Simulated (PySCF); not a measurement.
Someone meant to run PySCF with TPSS/6-31G on C8H9, doublet, at a GFN2-xTB geometry.

Input for PySCF:
```python
from pyscf import gto, scf, dft

mol = gto.Mole()
mol.atom = '''
    C     2.91742590   -0.17673223    0.31672927
    C     1.42943026   -0.08869902    0.16920062
    C     0.80206715   -0.24088714   -1.06956699
    C    -0.57238860   -0.14711991   -1.18853431
    C    -1.38289773    0.10145606   -0.08961078
    C    -2.87338756    0.18291683   -0.22275864
    C    -0.76540901    0.25573044    1.15673240
    C     0.58853417    0.15451996    1.22260028
    H     3.37915226   -0.51513385   -0.60763733
    H     3.17866171   -0.86730227    1.11669960
    H     3.32692235    0.80022219    0.57312665
    H     1.40921459   -0.43478628   -1.94365835
    H    -1.02814033   -0.27008641   -2.16142229
    H    -3.31720484    0.66572598    0.64450429
    H    -3.29692110   -0.81842769   -0.31004307
    H    -3.14799907    0.74228954   -1.11539295
    H    -1.36393282    0.45038901    2.03507240
'''
mol.basis = '6-31g'
mol.spin = 1
mol.verbose = 4
mol.build()

mf = dft.RKS(mol)
mf.xc = 'tpss'
mf.kernel()
```

It wrote (shortened):

```
PySCF version 2.14.0

[INPUT] verbose = 4
[INPUT] num. atoms = 17
[INPUT] num. electrons = 57
[INPUT] charge = 0
[INPUT] spin (= nelec alpha-beta = 2S) = 1
[INPUT] symmetry False subgroup None
[INPUT] Mole.unit = angstrom
[INPUT] Symbol           X                Y                Z      unit          X                Y                Z       unit  Magmom
[...]
nuclear repulsion = 330.843992802741
number of shells = 58
number of NR pGTOs = 212
number of NR cGTOs = 90
basis = 6-31g
ecp = {}

******** <class 'pyscf.dft.roks.ROKS'> ********
method = ROKS
initial guess = minao
damping factor = 0
level_shift factor = 0
DIIS = <class 'pyscf.scf.diis.CDIIS'>
diis_start_cycle = 1
diis_space = 8
diis_damp = 0
SCF conv_tol = 1e-09
SCF conv_tol_grad = None
SCF max_cycles = 50
direct_scf = True
direct_scf_tol = 1e-13
num. doubly occ = 28  num. singly occ = 1
XC library pyscf.dft.libxc version 7.1.2
    S. Lehtola, C. Steigemann, M. J. T. Oliveira, and M. A. L. Marques,  SoftwareX 7, 1–5 (2018)
XC functionals = tpss
    J. Tao, J. P. Perdew, V. N. Staroverov, and G. E. Scuseria,  Phys. Rev. Lett. 91, 146401 (2003)
    J. P. Perdew, J. Tao, V. N. Staroverov, and G. E. Scuseria,  J. Chem. Phys. 120, 6898 (2004)
    J. Tao, J. P. Perdew, V. N. Staroverov, and G. E. Scuseria,  Phys. Rev. Lett. 91, 146401 (2003)
    J. P. Perdew, J. Tao, V. N. Staroverov, and G. E. Scuseria,  J. Chem. Phys. 120, 6898 (2004)
radial grids:
    Treutler-Ahlrichs [JCP 102, 346 (1995); DOI:10.1063/1.469408] (M4) radial grids

becke partition: Becke, JCP 88, 2547 (1988); DOI:10.1063/1.454033
pruning grids: <function nwchem_prune>
grids dens level: 3
symmetrized grids: False
atomic radii adjust function: <function treutler_atomic_radii_adjust>
small_rho_cutoff = 0
Set gradient conv threshold to 3.16228e-05
tot grids = 201216
init E= -311.104492244772
[...]
cycle= 1 E= -310.110806266131  delta_E= 0.994  |g|= 0.494  |ddm|= 2.94
[...]
cycle= 2 E= -310.085986268157  delta_E= 0.0248  |g|= 0.574  |ddm|= 1.03
[...]
cycle= 3 E= -310.181827504498  delta_E= -0.0958  |g|= 0.0861  |ddm|= 0.591
[...]
cycle= 4 E= -310.184079848567  delta_E= -0.00225  |g|= 0.0344  |ddm|= 0.122
[...]
cycle= 5 E= -310.18444278447  delta_E= -0.000363  |g|= 0.013  |ddm|= 0.0415
[...]
cycle= 6 E= -310.184490445754  delta_E= -4.77e-05  |g|= 0.00267  |ddm|= 0.013
[...]
cycle= 7 E= -310.184491945997  delta_E= -1.5e-06  |g|= 0.00146  |ddm|= 0.00311
[...]
cycle= 8 E= -310.184492545251  delta_E= -5.99e-07  |g|= 0.000469  |ddm|= 0.00176
[...]
cycle= 9 E= -310.184492613632  delta_E= -6.84e-08  |g|= 8.49e-05  |ddm|= 0.000512
[...]
cycle= 10 E= -310.184492615899  delta_E= -2.27e-09  |g|= 2.04e-05  |ddm|= 0.000123
[...]
cycle= 11 E= -310.184492616002  delta_E= -1.03e-10  |g|= 1.13e-05  |ddm|= 2.92e-05
[...]
Extra cycle  E= -310.184492615933  delta_E= 6.86e-11  |g|= 1.98e-05  |ddm|= 2.53e-05
converged SCF energy = -310.184492615933
```

Problem. Find the mistake and give the fix.

Solution. A restricted method was typed for an open shell. The run ends without an error, but with the result of another method (restricted open-shell): -310.18449 Eh against -310.18546 Eh for the correct input (0.608 kcal/mol). Signs: <S^2> 0.75 in place of 0.76. Mend: use the unrestricted one.
```diff
-mf = dft.RKS(mol)
+mf = dft.UKS(mol)
 mf.xc = 'tpss'
```
